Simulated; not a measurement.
Values are calculated unless marked as measured or tabulated.
Correlation energies from several functionals, in hartree. Species: Kr3+ [Ar] 3d10 4s2 4p3; Re [Xe] 4f14 5d5 6s2; Te+ [Kr] 4d10 5s2 5p3. Level of theory: non-relativistic Kohn-Sham, PBE, spin-polarised, spherical densities, point nucleus (a radial shooting solver on a logarithmic mesh with Libxc functionals). Every spin shell is full or empty, so the densities are truly spherical. Functionals are evaluated on that one density, not self-consistently.

| functional | Kr3+ | Re | Te+ |
|---|---|---|---|
| PW92 | -3.0856 | -7.6678 | -4.8962 |
| VWN5 | -3.1004 | -7.7000 | -4.9180 |
| PZ | -3.0796 | -7.6677 | -4.8929 |
| Chachiyo | -3.0401 | -7.5774 | -4.8312 |
| PBE | -1.6290 | -4.4751 | -2.7346 |
| LYP | -1.6224 | -3.9926 | -2.5816 |
| P86 | -1.8552 | -5.0398 | -3.1012 |
| PW91 | -1.7747 | -4.8066 | -2.9558 |
| revTPSS | -1.6551 | -4.5136 | -2.7679 |
| r2SCAN | -1.6469 | -4.5552 | -2.7478 |
| B95 | -1.9797 | -5.5422 | -3.3360 |
| Tao-Mo | -1.5580 | -4.3703 | -2.6420 |

Run times: 3 timed runs behind this took 0.33 to 0.55 s of wall time each, on one thread (processor not recorded).
